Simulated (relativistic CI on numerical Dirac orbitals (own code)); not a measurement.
**What each ingredient does to the levels of Es⁹⁸⁺**

Base calculation: Dirac-Coulomb-Breit CI, orbitals from a KLI potential per configuration, model QED (radiative potential, 1s self-energy scaled to tabulated hydrogen-like ionisation energies).

Configuration list: 1s, 2s, 2p, 3s, 3p, 3d, 4s, 4p, 4d, 4f, 5s, 5p, 5d, 5f, 5g, 6s, 6p, 6d. Levels of other configurations are missing.

Variants: (1) QED terms removed; (2) non-relativistic limit. Shifts of the energy above 1s 2S_1/2, in eV, for the lowest level and the first level of each name with at least 55 % of one term (blank where a level changes its place among those of its configuration and J or its character, or is not in the variant):

```tsv
Level	Base	Δ(1)	Δ(2)
1s 2S_1/2	0	0	0
2p 2P°_1/2	115888	+327	-15897
2s 2S_1/2	116010	+275	-16016
2p 2P°_3/2	122441	+329	-22450
3p 2P°_1/2	139466	+340	-20954
3s 2S_1/2	139502	+325	-20990
3d 2D_3/2	141417	+344	-22906
3p 2P°_3/2	141422	+340	-22910
3d 2D_5/2	141891	+344	-23379
4p 2P°_1/2	147418	+343	-22424
4s 2S_1/2	147432	+336	-22438
4d 2D_3/2	148228	+344	-23234
4p 2P°_3/2	148230	+343	-23236
4f 2F°_5/2	148429	+345	-23436
```

Time and hardware: 3 timed runs behind this needed 0.23 to 1.5 s of wall time each, on one thread (processor not recorded).
